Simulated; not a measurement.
```yaml
crystal:
  periodic: [false, false, false]
  atoms:
    - {symbol: C, position_ang: [-1.252996, 0.400314, 1.356682]}
    - {symbol: Si, position_ang: [-0.363665, -0.941519, 0.401448]}
    - {symbol: C, position_ang: [1.261550, -0.328743, -0.286557]}
    - {symbol: Sb, position_ang: [1.061716, 1.510036, -1.427050]}
    - {symbol: H, position_ang: [-0.633562, 0.771264, 2.177368]}
    - {symbol: H, position_ang: [-1.509646, 1.247197, 0.714934]}
    - {symbol: H, position_ang: [-2.181584, 0.015798, 1.784980]}
    - {symbol: H, position_ang: [-1.214960, -1.409331, -0.727593]}
    - {symbol: H, position_ang: [-0.126018, -2.103912, 1.307326]}
    - {symbol: H, position_ang: [1.966517, -0.119220, 0.521692]}
    - {symbol: H, position_ang: [1.706718, -1.084796, -0.935139]}
    - {symbol: H, position_ang: [1.798838, 0.887056, -2.839186]}
    - {symbol: H, position_ang: [-0.492507, 1.121156, -2.034106]}
basis:
  gaussian: {orbitals: ANO-RCC-VTZP, fitting: {mean_field: cc-pVTZ-jkfit}}
hamiltonian: {xc: {name: r2SCAN0}, dispersion: d3bjatm, pseudopotentials: {relativity: none}}
output: {forces: true}
```

```sh
$ dft run in.yaml --threads 4 --pin off --events-out ev --progress --plain --max-ram 10444MiB
```

Question: How does the program answer? (Best estimate.)

Answer: the program gave: The program refused the input.
```
Functional definition: r2SCAN0
Error: <dir> the basis set cc-pVTZ-JKFIT has no functions for Sb
```
